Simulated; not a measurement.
C2H6SeZn⁺, that is ZnMe(SeMe) with one electron fewer. Charge 1, multiplicity 2. Geometry PBE-D4/def2-SVP, that of the neutral singlet; atoms count from 1.

```xyz
10

Zn    0.274   -0.137   -0.926
C     0.457   -2.026   -1.346
H    -0.518   -2.550   -1.266
H     1.172   -2.520   -0.658
H     0.832   -2.162   -2.382
Se    0.056    2.104   -0.414
C    -0.490    1.838    1.479
H    -1.436    1.270    1.552
H    -0.651    2.848    1.899
H     0.303    1.335    2.062
```

Question: Estimate the Mulliken populations from the PBE0/def2-TZVP orbitals of the program.

Answer: 
```
atom  charge (e)  spin (α − β)  d electrons
 Zn1        0.43          0.00        10.02
  C2       -0.52         -0.01            –
  H3        0.18          0.00            –
  H4        0.17          0.00            –
  H5        0.18          0.00            –
 Se6        0.34          1.01            –
  C7       -0.41         -0.04            –
  H8        0.21          0.02            –
  H9        0.21          0.00            –
 H10        0.21          0.02            –
```
Mulliken values and Mayer orders depend strongly on the basis.

Question: Where does the spin sit?

Answer: Summed by element: Zn 0.00, C -0.05, H 0.05, Se 1.01, of 1 unpaired in all. Largest on single atoms: Se6 1.01, C7 -0.04, H10 0.02.

Question: And the Mayer bond orders between bonded heavy atoms (over 0.3)?

Answer: Zn1–C2 1.02 (1.94 Å); Zn1–Se6 0.78 (2.31 Å); Se6–C7 0.99 (1.99 Å).
